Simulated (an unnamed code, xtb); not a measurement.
One start relaxed at several levels (xtb for GFN2-xTB, else the unnamed code in def2-TZVP; the unnamed code runs restricted): trichloroethylene (intended: SMILES ClC=C(Cl)Cl), reference geometry (rough xTB geometry).

```xyz
6

Cl    -1.0128     1.5728    -1.0222
C      0.1841     0.4501    -0.5399
C     -0.0194    -0.4315     0.4350
Cl    -1.4786    -0.5575     1.3202
Cl     1.2117    -1.5403     0.8871
H      1.1151     0.5065    -1.0802
```
Charge 0, spin multiplicity 1.

Bonds are judged by distance (1.2 times the sum of covalent radii, 1.32 for bridging hydrogen, 1.5 where pieces are held stiffly; atoms across a flat four-ring of two O, N, S or halogen bridges, and doubly bridged s-block atoms, are not joined).

| level | first stationary point | lowering from it (kcal/mol) | final structure | point group | C–C bonds (Å) | C–Cl bonds (Å) | C–H bonds (Å) | lowest mode (cm⁻¹) | rough cost (core-s, shared machine) |
|---|---|---|---|---|---|---|---|---|---|
| GFN2-xTB | minimum | 0.0 | same bonds | Cs | 1.331 | 1.708 to 1.717 | 1.078 | 139 | - |
| B3LYP (VWN5)-D3(BJ) | minimum | 0.0 | same bonds | Cs | 1.329 | 1.717 to 1.730 | 1.079 | 172 | 200 |
